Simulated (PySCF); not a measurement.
# The third ionisation energy along the 6p block

All values are computed (PySCF 2.14, energy differences of UHF-based or UKS calculations, no spin-orbit coupling). Values in eV. The last column holds reference values (NIST; (s) semi-empirical, (t) theoretical, else measured). Unmarked ones compare directly (S terms, centres of terms, or small fine structure); those marked * lie between the lowest fine-structure levels and include a spin-orbit shift.

```json
{"element": "Tl (aug-cc-pVDZ-PP with ECP60MDF, ECP)", "configurations": "[Xe] 4f14 5d10 6s1 → [Xe] 4f14 5d10", "LDA": "30.714", "PBE": "30.281", "MP2 (valence)": "n/a", "SCS-MP2 (valence)": "n/a", "CCSD (valence)": "n/a", "CCSD(T) (valence)": "n/a", "reference": "29.852"}
{"element": "Pb (aug-cc-pVDZ-PP with ECP60MDF, ECP)", "configurations": "[Xe] 4f14 5d10 6s2 → [Xe] 4f14 5d10 6s1", "LDA": "32.577", "PBE": "32.087", "MP2 (valence)": "30.252", "SCS-MP2 (valence)": "30.347", "CCSD (valence)": "30.459", "CCSD(T) (valence)": "30.459", "reference": "31.937"}
{"element": "Bi (aug-cc-pVDZ-PP with ECP60MDF, ECP)", "configurations": "[Xe] 4f14 5d10 6s2 6p1 → [Xe] 4f14 5d10 6s2", "LDA": "23.843", "PBE": "23.606", "MP2 (valence)": "23.127", "SCS-MP2 (valence)": "23.111", "CCSD (valence)": "23.182", "CCSD(T) (valence)": "23.187", "reference": "25.571 *"}
{"element": "Po (aug-cc-pVDZ-PP with ECP60MDF, ECP)", "configurations": "[Xe] 4f14 5d10 6s2 6p2 → [Xe] 4f14 5d10 6s2 6p1", "LDA": "26.333", "PBE": "26.102", "MP2 (valence)": "25.745", "SCS-MP2 (valence)": "25.700", "CCSD (valence)": "25.775", "CCSD(T) (valence)": "25.778", "reference": "27.3 ± 0.7 (s) *"}
{"element": "At (aug-cc-pVDZ-PP with ECP60MDF, ECP)", "configurations": "[Xe] 4f14 5d10 6s2 6p3 → [Xe] 4f14 5d10 6s2 6p2", "LDA": "28.833", "PBE": "28.619", "MP2 (valence)": "28.441", "SCS-MP2 (valence)": "28.358", "CCSD (valence)": "28.433", "CCSD(T) (valence)": "28.436", "reference": "26.58 ± 0.05 (s) *"}
{"element": "Rn (aug-cc-pVDZ-PP with ECP60MDF, ECP)", "configurations": "[Xe] 4f14 5d10 6s2 6p4 → [Xe] 4f14 5d10 6s2 6p3", "LDA": "28.969", "PBE": "28.602", "MP2 (valence)": "27.786", "SCS-MP2 (valence)": "27.794", "CCSD (valence)": "27.826", "CCSD(T) (valence)": "27.833", "reference": "29.4 ± 1 (s) *"}
```

For Po, At, Rn a determinant mixes LS terms or the coupling is close to jj, so these rows are model values.

"Valence" correlates the outer s and p shells and, in groups 3 to 12 and the f block, the outer d or f shell, open or full, or the next shell where the ion has no valence electron left; the wider scheme adds the next inner shell.
